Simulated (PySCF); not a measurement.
# Ionisation energy of No⁶⁰⁺ by level of theory

No⁶⁰⁺ [Kr] 4d6 (5D) → No⁶¹⁺ [Kr] 4d5 (6S), as a difference of total energies. Calculation: PySCF 2.14, in an uncontracted even-tempered set (17 s from 9.5 bohr⁻², ratio 2.5; 11 p from 12 bohr⁻², ratio 2.5; 8 d from 12 bohr⁻², ratio 2.5; 4 f from 54 bohr⁻², ratio 2.7; 3 g from 81 bohr⁻², ratio 2.7); the non-relativistic Hamiltonian (point nucleus). Correlated levels: outer shells: [Ar] 3d10 frozen; virtual orbitals above 40 to 60 times the deepest correlated orbital energy dropped. The calculations carry no spin-orbit coupling.

```tsv
method	ionisation energy (eV)
UHF	3961.2
LDA	3965.6
PBE	3965.7
PBE0	3965.2
r2SCAN	3964.1
BHandHLYP	3964.2
PBEsol	3965.4
MP2 (outer shells)	3961.2
SCS-MP2 (outer shells)	3961.5
```

Spin-orbit coupling is strong in these open shells (close to jj coupling). The scalar numbers leave it out and a first-order estimate fails, so it can dominate the gap to the real levels.

All relativistic terms are absent from these numbers, so their closeness to the reference says little about the methods.

For comparison: 3962 ± 10 eV (theoretical estimate listed by NIST; NIST Atomic Spectra Database, ionization energies).
